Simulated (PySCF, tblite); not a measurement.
C4H6ClFO.
Cartesian coordinates in Å at the GFN2-xTB level; atoms count from 1:
```
atom  x, y, z in Å
C1    -1.285   -0.468    0.296
C2    -0.052    0.180   -0.342
C3     1.103   -0.817   -0.438
F4     2.086   -0.317   -1.252
C5     0.348    1.353    0.516
O6     1.165    1.389    1.369
Cl7   -0.637    2.780    0.171
H8    -1.621   -1.304   -0.312
H9    -2.093    0.255    0.370
H10   -1.047   -0.832    1.293
H11   -0.301    0.537   -1.345
H12    0.771   -1.759   -0.886
H13    1.556   -0.996    0.542
```

Computed, not measured: CAM-B3LYP/def2-SVPD in PySCF (dipole) on a GFN2-xTB geometry, gas phase.

Masses are those of the commonest isotopes; rigid-rotor values at the optimised geometry. The values belong to one conformer with, in the numbering `[CH3:1][C@H:2]([CH2:3][F:4])[C:5](=[O:6])[Cl:7]`, C1–C2–C3–F4 167°, C1–C2–C5–O6 96°.

What are A, B and C (MHz)?

Ia = 160.91, Ib = 361.48, Ic = 419.23 u·Å²; 505379 MHz·u·Å²/I gives A = 3141, B = 1398, C = 1205 MHz.

What kind of rotor is it?

An asymmetric top. Ray's parameter κ = (2B − A − C)/(A − C) = -0.801; −1 is the prolate and +1 the oblate limit.

What does the inertial defect say?

Not planar: Δ = Ic − Ia − Ib = -103.16 u·Å². For a rigid frame Δ = −2 Σ m c², so Σ m c² = 51.58 u·Å² lies off the ab plane: 5.12 from hydrogen and 46.47 from heavier atoms. The atom farthest from that plane is 1.39 Å away.

Give the other two planar moments, Paa and Pbb, and the rms extents of the mass along the axes.

Paa = Σ m a² = (Ib + Ic − Ia)/2 = 309.90 and Pbb = Σ m b² = (Ia + Ic − Ib)/2 = 109.33 u·Å². With the mass M = 124.01 u, the rms extents √(P/M) along a, b and c are 1.58, 0.94, 0.64 Å.

Which lines would a microwave search look for?

The dipole components are |μa| = 0.99 D, |μb| = 3.49 D, |μc| = 0.39 D. Intensities carry the squares of the components, which stand as 0.08 : 1.00 : 0.01 (a : b : c). Some lines, for components of 0.1 D or more:

```json
{"type": "b", "branch": "Q", "J(Ka,Kc)": "1(1,0) ← 1(0,1)", "MHz": "1935", "lower level (cm⁻¹)": "0.087"}
{"type": "a", "branch": "R", "J(Ka,Kc)": "1(0,1) ← 0(0,0)", "MHz": "2604", "lower level (cm⁻¹)": "0.000"}
{"type": "b", "branch": "R", "J(Ka,Kc)": "3(1,2) ← 2(2,1)", "MHz": "2862", "lower level (cm⁻¹)": "0.506"}
{"type": "b", "branch": "R", "J(Ka,Kc)": "2(0,2) ← 1(1,1)", "MHz": "3449", "lower level (cm⁻¹)": "0.145"}
{"type": "a", "branch": "R", "J(Ka,Kc)": "2(0,2) ← 1(0,1)", "MHz": "5192", "lower level (cm⁻¹)": "0.087"}
{"type": "c", "branch": "Q", "J(Ka,Kc)": "2(2,1) ← 2(1,1)", "MHz": "5228", "lower level (cm⁻¹)": "0.332"}
{"type": "b", "branch": "Q", "J(Ka,Kc)": "2(2,0) ← 2(1,1)", "MHz": "5243", "lower level (cm⁻¹)": "0.332"}
{"type": "c", "branch": "R", "J(Ka,Kc)": "2(1,1) ← 1(0,1)", "MHz": "7335", "lower level (cm⁻¹)": "0.087"}
{"type": "a", "branch": "R", "J(Ka,Kc)": "3(1,3) ← 2(1,2)", "MHz": "7513", "lower level (cm⁻¹)": "0.312"}
{"type": "a", "branch": "R", "J(Ka,Kc)": "3(0,3) ← 2(0,2)", "MHz": "7751", "lower level (cm⁻¹)": "0.260"}
{"type": "a", "branch": "R", "J(Ka,Kc)": "3(1,2) ← 2(1,1)", "MHz": "8090", "lower level (cm⁻¹)": "0.332"}
{"type": "b", "branch": "R", "J(Ka,Kc)": "3(1,3) ← 2(0,2)", "MHz": "9078", "lower level (cm⁻¹)": "0.260"}
{"type": "c", "branch": "R", "J(Ka,Kc)": "3(1,2) ← 2(0,2)", "MHz": "10233", "lower level (cm⁻¹)": "0.260"}
{"type": "b", "branch": "R", "J(Ka,Kc)": "2(2,1) ← 1(1,0)", "MHz": "10627", "lower level (cm⁻¹)": "0.151"}
{"type": "c", "branch": "R", "J(Ka,Kc)": "2(2,0) ← 1(1,0)", "MHz": "10643", "lower level (cm⁻¹)": "0.151"}
{"type": "c", "branch": "R", "J(Ka,Kc)": "2(2,1) ← 1(1,1)", "MHz": "10820", "lower level (cm⁻¹)": "0.145"}
{"type": "b", "branch": "R", "J(Ka,Kc)": "3(2,2) ← 2(1,1)", "MHz": "13038", "lower level (cm⁻¹)": "0.332"}
{"type": "c", "branch": "R", "J(Ka,Kc)": "3(2,1) ← 2(1,1)", "MHz": "13113", "lower level (cm⁻¹)": "0.332"}
{"type": "b", "branch": "R", "J(Ka,Kc)": "3(3,1) ← 2(2,0)", "MHz": "16999", "lower level (cm⁻¹)": "0.506"}
{"type": "c", "branch": "R", "J(Ka,Kc)": "3(3,1) ← 2(2,1)", "MHz": "17014", "lower level (cm⁻¹)": "0.506"}
{"type": "b", "branch": "R", "J(Ka,Kc)": "3(3,0) ← 2(2,1)", "MHz": "17015", "lower level (cm⁻¹)": "0.506"}
```

Estimate the classical rotational partition function at 100 K, 200 K and 298.15 K.

Point group C1, symmetry number σ = 1; q = (√π/σ)·√((kT/h)³/(ABC)), k/h = 20836.6 MHz/K: 73300 at 100 K, 207000 at 200 K, 377000 at 298.15 K.

Its GFN2-xTB frequencies are all real (lowest 37 cm⁻¹). Constants of a rigid frame at the computed geometry: no zero-point averaging, no centrifugal distortion. A rigid rotor knows nothing of internal rotation, which can split or shift real lines. Quadrupole hyperfine structure (35Cl) is left out.

Wall time with 13 atoms in the input: TDDFT CAM-B3LYP/def2-SVPD in PySCF, 31 s, on one thread of Intel Xeon 6975P-C. The hosts were shared, so the times are rough.
